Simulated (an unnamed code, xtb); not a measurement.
# Relaxing a trial structure of CH4Al2N

The starting geometry of this gas-phase doublet was built from a drawn formula by distance geometry and a force field; its bonds are those of `[CH]1[N@@H+]2[AlH2-][Al]12`.

```csv
atom,x (Å),y (Å),z (Å)
C,3.1271,-1.1097,-0.4066
Al,0.5204,-1.0340,0.3502
Al,2.2166,0.6186,-0.6582
N,2.3555,-0.7888,0.8025
H,2.7191,-1.9605,-1.0051
H,2.8073,-0.2333,1.5601
H,-0.3824,-0.5930,1.6245
H,0.3026,-2.4324,-0.4026
```

Task: Predict what becomes of its bonds when it is optimised with r2SCAN-D4/def2-SVP.

Result: A bond breaks, leaving `[CH]1=[NH+][AlH2-][Al]1`. Contacts that open: Al3–N4 (2.03 → 2.54 Å).

The energy falls by 1.65 eV over 18 steps:

```
step  E − E(last) (eV)
   1             1.647
   3             0.818
   5             0.610
   7             0.437
   9             0.181
  10             0.091
  12             0.036
  14             0.002
  16             0.000
  18             0.000
```

Final geometry (Å):

```json
{"atom": "C", "x (Å)": "3.0236", "y (Å)": "-0.9189", "z (Å)": "-0.4602"}
{"atom": "Al", "x (Å)": "0.3245", "y (Å)": "-0.8578", "z (Å)": "0.4469"}
{"atom": "Al", "x (Å)": "1.8454", "y (Å)": "0.4887", "z (Å)": "-1.2842"}
{"atom": "N", "x (Å)": "2.2737", "y (Å)": "-1.1406", "z (Å)": "0.6104"}
{"atom": "H", "x (Å)": "4.0674", "y (Å)": "-1.2765", "z (Å)": "-0.4277"}
{"atom": "H", "x (Å)": "2.7431", "y (Å)": "-1.4871", "z (Å)": "1.4592"}
{"atom": "H", "x (Å)": "-0.2853", "y (Å)": "-0.2042", "z (Å)": "1.7669"}
{"atom": "H", "x (Å)": "-0.3264", "y (Å)": "-2.1366", "z (Å)": "-0.2464"}
```

From the same start GFN2-xTB reaches the same bonding as this run.

The end wasn't checked by frequencies. Open shells are spin-unrestricted. Run with the unnamed code, 2.5 min on 2 threads of Arm Neoverse V1 (shared host).
